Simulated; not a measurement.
Results of a calculation; reference values are marked as such.
Mt I, 109 electrons, occupied as [Hg] 5f14 6p5.5 6d7.5 7s2 (fractional occupations, a model configuration).

Code: a radial shooting solver on a logarithmic mesh with Libxc functionals. Model: scalar-relativistic Kohn-Sham, BP86, spin-polarised, spherical densities, finite nucleus; open shells are filled with parallel spins first (spin-orbit coupling, left out, can overturn this in heavy ions); Fermi nuclear charge, rms radius 6.02 fm (estimated from 0.836 A^(1/3) + 0.57 fm).

Energy parts (Ry):
| part | energy |
|---|---|
| total | -87184.4069 |
| kinetic | 112763.1660 |
| electron-nucleus | -229986.3007 |
| Hartree | 31341.1999 |
| exchange-correlation | -1302.4721 |

Orbitals (lengths in bohr, moments of r in powers of bohr; <r^-3> diverges for s and p1/2):
\begin{tabular}{lrrrrrr}
orbital & occ. & eigenvalue (Ry) & <r^-3> & <1/r> & <r> & <r^2> \\ \hline
1s up & 1 & -13118.58 & - & 174.5 & 0.01033 & 0.0001548 \\
1s down & 1 & -13118.57 & - & 174.5 & 0.01033 & 0.0001548 \\
2s up & 1 & -2634.744 & - & 41.22 & 0.04335 & 0.002259 \\
2s down & 1 & -2634.737 & - & 41.22 & 0.04335 & 0.002259 \\
2p up & 3 & -2018.171 & 101800 & 30.22 & 0.04306 & 0.002285 \\
2p down & 3 & -2018.164 & 101800 & 30.22 & 0.04306 & 0.002285 \\
3s up & 1 & -700.4151 & - & 14.80 & 0.1129 & 0.01464 \\
3s down & 1 & -700.4116 & - & 14.80 & 0.1129 & 0.01464 \\
3p up & 3 & -535.1943 & 26480 & 11.81 & 0.1216 & 0.01721 \\
3p down & 3 & -535.1906 & 26480 & 11.81 & 0.1216 & 0.01721 \\
3d up & 5 & -428.7895 & 2420 & 10.68 & 0.1120 & 0.01464 \\
3d down & 5 & -428.7841 & 2420 & 10.68 & 0.1120 & 0.01464 \\
4s up & 1 & -196.5944 & - & 6.478 & 0.2409 & 0.06555 \\
4s down & 1 & -196.5875 & - & 6.478 & 0.2409 & 0.06555 \\
4p up & 3 & -143.0643 & 7589 & 5.346 & 0.2683 & 0.08170 \\
4p down & 3 & -143.0579 & 7589 & 5.346 & 0.2683 & 0.08170 \\
4d up & 5 & -102.5428 & 651.5 & 4.793 & 0.2770 & 0.08812 \\
4d down & 5 & -102.5354 & 651.5 & 4.793 & 0.2770 & 0.08812 \\
4f up & 7 & -64.05842 & 152.6 & 4.439 & 0.2639 & 0.08039 \\
4f down & 7 & -64.05139 & 152.6 & 4.440 & 0.2639 & 0.08038 \\
5s up & 1 & -49.28632 & - & 3.054 & 0.4785 & 0.2560 \\
5s down & 1 & -49.27053 & - & 3.054 & 0.4785 & 0.2560 \\
5p up & 3 & -31.63499 & 2115 & 2.522 & 0.5508 & 0.3404 \\
5p down & 3 & -31.62110 & 2114 & 2.522 & 0.5508 & 0.3403 \\
5d up & 5 & -17.10232 & 158.2 & 2.145 & 0.6250 & 0.4426 \\
5d down & 5 & -17.08718 & 158.2 & 2.146 & 0.6247 & 0.4421 \\
5f up & 7 & -3.78272 & 25.27 & 1.679 & 0.7754 & 0.7045 \\
5f down & 7 & -3.75096 & 25.42 & 1.684 & 0.7725 & 0.6985 \\
6s up & 1 & -8.34762 & - & 1.358 & 0.9990 & 1.112 \\
6s down & 1 & -8.28127 & - & 1.363 & 0.9960 & 1.106 \\
6p up & 3 & -3.83426 & 387.4 & 1.041 & 1.257 & 1.772 \\
6p down & 2.5 & -3.72893 & 392.4 & 1.046 & 1.253 & 1.763 \\
6d up & 5 & -0.51657 & 14.48 & 0.6696 & 1.937 & 4.416 \\
6d down & 2.5 & -0.40853 & 13.96 & 0.6567 & 1.992 & 4.727 \\
7s up & 1 & -0.64502 & - & 0.4806 & 2.639 & 7.890 \\
7s down & 1 & -0.57387 & - & 0.4667 & 2.712 & 8.367 \\
\end{tabular}

The highest occupied level is 6d down at -5.558 eV. The spin density at the nucleus is -0.74 e/bohr^3 (1s -4.41, 2s -3.71, 3s 3.85, 4s 4.12, 5s 2.04, 6s -96.77, 7s 94.14). Summed over all electrons, <r^2> = 81.82 bohr^2, which gives a Langevin (diamagnetic) susceptibility term of -64.8 x 10^-6 cm^3/mol. Spin moment in Bohr magnetons: 3. The electron density at the nucleus is 3.076e+07 e/bohr^3 (large components only). The density falls to 0.001 e/bohr^3 at r = 4.51 bohr.

The calculation behind this needed 0.43 s (wall time) on one thread (processor not recorded).
